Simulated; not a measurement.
Species: Fm71+. Configuration: [Ar] 3d10 4s1 (the NIST ground configuration).

All-electron calculation, scalar-relativistic Kohn-Sham, r2SCAN, spin-polarised, spherical densities, finite nucleus; open shells are filled with parallel spins first (spin-orbit coupling, left out, can overturn this in heavy ions); meta-GGA in the generalised Kohn-Sham scheme; Fermi nuclear charge, rms radius 5.89 fm (estimated from 0.836 A^(1/3) + 0.57 fm). Program: a radial shooting solver on a logarithmic mesh with Libxc functionals.

Energy parts (hartree):
| part | energy |
|---|---|
| total | -29905.1792 |
| kinetic | 37464.7470 |
| electron-nucleus | -71191.7535 |
| Hartree | 4181.4040 |
| exchange-correlation | -359.5767 |

Orbitals (lengths in bohr, moments of r in powers of bohr; <r^-3> diverges for s and p1/2; r(max) is where P^2 peaks):
| orbital | occ. | eigenvalue (hartree) | <r^-3> | r(max) | <r> |
|---|---|---|---|---|---|
| 1s up | 1 | -5424.744 | - | 0.006917 | 0.01200 |
| 1s down | 1 | -5424.658 | - | 0.006917 | 0.01200 |
| 2s up | 1 | -1191.375 | - | 0.04218 | 0.05019 |
| 2s down | 1 | -1191.325 | - | 0.04219 | 0.05019 |
| 2p up | 3 | -992.3116 | 68800 | 0.03700 | 0.04795 |
| 2p down | 3 | -992.2616 | 68790 | 0.03700 | 0.04795 |
| 3s up | 1 | -430.5053 | - | 0.1191 | 0.1277 |
| 3s down | 1 | -430.4138 | - | 0.1191 | 0.1277 |
| 3p up | 3 | -375.2124 | 18170 | 0.1234 | 0.1328 |
| 3p down | 3 | -375.1103 | 18170 | 0.1234 | 0.1327 |
| 3d up | 5 | -335.3185 | 1868 | 0.1009 | 0.1206 |
| 3d down | 5 | -335.2135 | 1869 | 0.1009 | 0.1206 |
| 4s up | 1 | -214.9528 | - | 0.2495 | 0.2508 |
| 4s down | 0 | -213.9335 | - | 0.2491 | 0.2505 |

The highest occupied level is 4s up at -5849.2 eV. The density falls to 0.001 e/bohr^3 at r = 0.61 bohr. For comparison, the ionisation energy in NIST's Atomic Spectra Database is 5860 eV (theoretical). In exact Kohn-Sham theory the highest level is minus the ionisation energy, but local and semilocal functionals leave it too shallow, through self-interaction and a potential that decays too fast; potentials with the right tail come closer. The electron density at the nucleus is 1.362e+07 e/bohr^3 (large components only). The spin density at the nucleus is 80437 e/bohr^3 (1s 326, 2s 122, 3s 67, 4s 79922).

Run time: the run behind this took 0.15 s on one thread (processor not recorded).
